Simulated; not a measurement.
Reactions of C2H6OSi (`CC[Si]O`).

Program: an electronic-structure code. Geometries: PBE0-D4/def2-TZVP. ΔE: electronic, gas phase. CCSD(T)/CBS is the MP2 limit (def2-TZVPP, def2-QZVPP) plus CCSD(T) − MP2 in def2-TZVPP, frozen cores. This one scheme is used for every species. DFT in def2-TZVPP. B3LYP here is the variant with VWN-RPA as its local correlation; programs differ in this. Elements past krypton have def2 core potentials. For Ge, In, W outer-core shells are correlated without core-valence functions, which leaves a few kJ/mol of doubt a bond. Scalar relativity is left out up to krypton. Each species was taken in one conformer, which may not be the lowest.

```
                                                                        reaction  PBE0-D4 (kcal/mol)  CCSD/CBS(def2) (kcal/mol)  PBE-D4 (kcal/mol)  B3LYP-D4 (kcal/mol)  CCSD(T)/CBS(def2) (kcal/mol)
                                 `CC[Si]O` + `C=CC(C)C` → `CC(C)[Si]O` + `C=CCC`                 2.0                        2.4                1.8                  1.8                           2.4
                                 `CC[Si]O` + `CN(C)C=O` → `CN(C)[Si]O` + `CCC=O`                -9.0                      -12.7               -8.1                -10.6                         -12.3
                     `CC[Si]O` + `[NH2][Ge][Cl]` → `O[Si]Cl` + `C[CH2][Ge][NH2]`                -1.5                       -2.7               -1.5                 -1.4                          -2.9
                                            `CC[Si]O` + CH₃SH → `CC[Si]SC` + H₂O                 3.7                        6.4                2.9                  5.9                           5.0
                `CC[Si]O` + `[SiH3][O][InH2]` → `[CH3][InH][O][SiH3]` + `C[Si]O`                -8.7                      -10.2               -9.0                 -9.2                         -10.3
                        `CC[Si]O` + `OC(O)[SiH3]` → `CC[SiH]` + `OC(O)(O)[SiH3]`                40.4                       42.0               40.8                 42.1                          42.1
`CC[Si]O` + `C[O][W](=[NH])(=[NH])[OH]` → `C[O][W](=[NH])(=[NH])[O]C` + `C[Si]O`                 9.4                        9.5                9.0                  7.6                           9.5
                                             `CC[Si]O` + H–F → `O[Si]F` + ethane               -47.4                      -49.4              -47.1                -50.6                         -48.4
                                                        `CC[Si]O` → `C[SiH2]C=O`                17.5                       19.0               16.4                 16.3                          18.6
                           `CC[Si]O` + `C[BH][GeH3]` → `C[Si]O` + `CC[BH][GeH3]`                -0.4                       -0.9               -0.2                 -0.4                          -0.8
```

Largest T1 diagnostic: 0.020, for `C[O][W](=[NH])(=[NH])[OH]`.

Wall times of runs on species here (2 to 15 atoms): PBE0-D4/def2-TZVPP single point (27 runs), 0.15 to 6.5 s each on 2 to 4 threads, plus one NVIDIA H100 GPU for one of the runs; B3LYP-D4/def2-TZVPP single point (27 runs), 0.25 to 9 s each on 2 to 4 threads, plus one NVIDIA H100 GPU for one of the runs; PBE0-D4/def2-TZVP relaxation (27 runs), 0.76 s to 2.4 min each on 2 to 4 threads, plus one NVIDIA H100 GPU for 2 of the runs; PBE0-D4/def2-TZVP vibrational analysis (24 runs), 0.8 s to 3.4 min each on 2 to 4 threads, plus one NVIDIA H100 GPU for 2 of the runs. They ran on various AMD EPYC, Arm Neoverse and Intel Xeon processors (where recorded). Some hosts and some GPUs were shared with other jobs. The program was a development build.
